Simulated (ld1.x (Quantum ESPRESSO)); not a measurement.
# revPBE PAW dataset for einsteinium (Es), scalar-relativistic all-electron reference.

einsteinium, PAW, made with ld1.x (Quantum ESPRESSO) 7.5 (revPBE, scalar-relativistic). Core [Xe] 4f14 5d10, reference 5f11 6s2 6p6 6d0 7s2 7p0. Waves: 6s (bound): rcut 1.95, rcutus 2.30 bohr; 7s (bound): rcut 1.95, rcutus 2.30 bohr; 6p (bound): rcut 3.00, rcutus 3.25 bohr; 7p (bound, empty): rcut 3.00, rcutus 3.25 bohr; 6d (bound, empty): rcut 3.90, rcutus 4.25 bohr; 6d channel at 0.55 Ry: rcut 3.90, rcutus 4.25 bohr; 5f (bound): rcut 0.75, rcutus 1.05 bohr; 5f channel at 0.25 Ry: rcut 0.75, rcutus 1.05 bohr. Local part: all-electron potential smoothed inside 2.85 bohr (lloc = -1). Core correction: a·sin(br)/r model core, default radius (ld1.x builds one for every PAW set, though the input has nlcc=.false.). Augmentation charge: BESSEL, radius 0.65 bohr.

(1) Is the overlap operator S = 1 + Σ q|β⟩⟨β| positive definite (Bessel basis up to 400 Ry)?

Answers

(1) No: its lowest eigenvalue is -2.365, in the d channel, so the generalised eigenproblem breaks down once the basis is large enough.

Test run stopped at test 1 of 7 (negative rho).

The ghost test of this file was not conclusive. Its overlap operator is not positive definite in a basis up to 400 Ry (lowest eigenvalue p -0.48, d -2.37), so the file is unfit for use: the generalised eigenproblem breaks down once the basis is large enough, and its test numbers describe a broken file.

Run time: the run behind this took 2.5 s (wall time) on one thread (processor not recorded).
